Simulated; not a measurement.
Values are calculated unless marked as measured or tabulated.
Species: Th I. Configuration: [Rn] 6d2 7s2 (the NIST ground configuration). Level of theory: Dirac Kohn-Sham, PBE, spin-unpolarised, spherical densities, finite nucleus; open shells are shared between the two j in proportion to 2j + 1; Fermi nuclear charge, rms radius 5.7848 fm (a radial shooting solver on a logarithmic mesh with Libxc functionals).

X-ray form factor f0, the Fourier transform of the density (f0(0) = 90):

sin(theta)/lambda (1/angstrom)  f0 (electrons)
0.05                                    88.128
0.1                                     83.918
0.15                                    79.304
0.2                                     74.928
0.25                                    70.822
0.3                                     66.983
0.4                                     60.150
0.5                                     54.301
0.6                                     49.192
0.8                                     40.789
1                                       34.406
1.25                                    28.272
1.5                                     23.461
2                                       17.169

Time and hardware: the calculation behind this took 0.22 s of wall time on one thread (processor not recorded).
